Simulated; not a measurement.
`[SiH3][SiH]1C[Se]1` + `O=CO` → `O=CO[SiH3]` + `C1[SiH2][Se]1`  (cleavage of the Si–Si bond)

Isolated molecules relaxed with PBE0-D4/def2-TZVP; ΔE leaves out vibrations. CCSD(T)/CBS is the MP2 limit (def2-TZVPP, def2-QZVPP) plus CCSD(T) − MP2 in def2-TZVPP, frozen cores. This one scheme is used for every species. For Se outer-core shells are correlated without core-valence functions, which leaves a few kJ/mol of doubt a bond. Scalar relativity is left out up to krypton. One conformer a species, not always the lowest.

```
             species  CCSD(T)/CBS(def2) energy (Eh)
`[SiH3][SiH]1C[Se]1`                    -3020.52148
              `O=CO`                     -189.60296
        `O=CO[SiH3]`                     -479.91321
     `C1[SiH2][Se]1`                    -2730.23745
```

**Question.** Work out ΔE.

**Answer.** ΔE = (-479.91321) + (-2730.23745) − (-3020.52148) − (-189.60296) = -0.02622 Eh = -68.8 kJ/mol.

Largest T1 diagnostic among the species: 0.016.

From PBE to PBE0 (25 % exact exchange), in def2-TZVPP and without D4, ΔE moves by −6.7 kJ/mol. The D4 term adds +3.7 kJ/mol with B3LYP and +2.4 kJ/mol with PBE0; it sums over pairs of atoms, weighted by their polarisabilities, and B3LYP, whose exchange is more repulsive, gets the larger term.

B3LYP here is the variant with VWN-RPA as its local correlation; programs differ in this.

Wall times of runs on species here (5 to 10 atoms): PBE0-D4/def2-TZVPP single point (4 runs), 1.6 to 4.3 s each on 2 to 4 threads; PBE0-D4/def2-TZVP relaxation (4 runs), 11 to 31 s each on 2 to 4 threads; CCSD(T)/def2-TZVPP single point (4 runs), 11 s to 3.1 min each on 2 to 4 threads; CCSD(T)/def2-QZVPP single point, 8 min on 2 threads. They ran on various AMD EPYC and Arm Neoverse processors. The hosts were shared, and the program was a development build.
